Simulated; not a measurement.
`B[O][GeH2][F]`. Charge 0, multiplicity 1.

| atom | x (Å) | y (Å) | z (Å) |
| --- | --- | --- | --- |
| B1 | 0.075 | 0.603 | 1.453 |
| O2 | -0.723 | 0.202 | 0.443 |
| Ge3 | -0.153 | -0.542 | -1.067 |
| F4 | 0.021 | 0.771 | -2.180 |
| H5 | -0.441 | 1.131 | 2.398 |
| H6 | 1.266 | 0.422 | 1.401 |
| H7 | 1.234 | -1.155 | -0.864 |
| H8 | -1.279 | -1.433 | -1.585 |

Question: List the harmonic frequencies (cm⁻¹, unscaled) at PBE0-D4/def2-TZVP. (An estimate is asked.)

Answer: Computed: 47, 210, 224, 330, 583, 631, 654, 714, 803, 849, 1023, 1056, 1212, 1378, 2194, 2223, 2524, 2629.

Question: Is this a minimum?

Answer: Yes, all 18 modes are real.

Question: Give the ideal-gas thermochemistry at 298.15 K and 1 bar (rigid rotor, harmonic oscillator; point group C1, symmetry number 1).

Answer: Zero-point energy 115.3 kJ/mol; H(298) − E = 133.3 kJ/mol; entropy 327.3 J/(mol·K), of which translation 168.8, rotation 107.1, vibration 51.5; G(298) − E = 35.7 kJ/mol. Modes under 100 cm⁻¹ are hindered rotations or soft bends, so the harmonic entropy is rough.

Question: And at 400, 500, 600, 800 and 1000 K?

Answer: 
```csv
T (K),H − E (kJ/mol),S (J/mol/K),G − E (kJ/mol)
400,143.2,355.7,0.9
500,154.3,380.4,-35.9
600,166.5,402.6,-75.1
800,193.5,441.3,-159.6
1000,222.9,474.1,-251.2
```

Wall-clock times of runs on this molecule (8 atoms): PBE0-D4/def2-TZVP relaxation, 57 s; PBE0-D4/def2-TZVP vibrational analysis, 2 min. They ran on 2 threads of Arm Neoverse V1. The hosts were shared with other jobs. The program was a development build.
